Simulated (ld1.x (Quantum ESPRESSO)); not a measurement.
# Building the PAW potential for nickel (Ni) (PBE, fully relativistic).

Ni (Z = 28), PAW, made with ld1.x (Quantum ESPRESSO) 7.5 (PBE, fully relativistic). Core [Ne] 3s2, reference 3p6 3d8 4s2 4p0. Waves: 4s (bound): rcut 1.75, rcutus 2.35 bohr; 4s channel at 0.4 Ry: rcut 1.75, rcutus 2.35 bohr; 3p (bound): rcut 1.10, rcutus 1.20 bohr; 4p (bound, empty): rcut 1.10, rcutus 1.20 bohr; 3d (bound): rcut 1.20, rcutus 1.70 bohr; 3d channel at 0.7 Ry: rcut 1.20, rcutus 1.70 bohr. Local part: all-electron potential smoothed inside 0.90 bohr (lloc = -2). Core correction: a·sin(br)/r model core inside 0.95 bohr. Augmentation charge: PSQ, radius 0.95 bohr.

Open shells are filled in proportion to 2j + 1 (rel_dist='average').

All-electron outer shells of the reference configuration (PBE, scalar-relativistic, ld1.x):

```csv
shell,level (eV),outermost node (bohr),outermost maximum (bohr)
2p,-844.68,–,0.16
3s,-111.06,0.30,0.64
3p,-71.39,0.27,0.65
3d,-8.87,–,0.63
4s,-5.64,0.92,2.24
4p,-1.22,1.00,3.17
```

Calculated quality:

* Configuration tests: 1 of 7 tests not solved or not reliable; not counted: 3p6 3d7 4s0 4p0 (solver errors, printed error -2218 eV)
* Density cutoff estimated by the generator: 557 Ry

The ghost test of this file was not conclusive.

Generation and tests took about 2.8 s on one core of a shared server CPU.
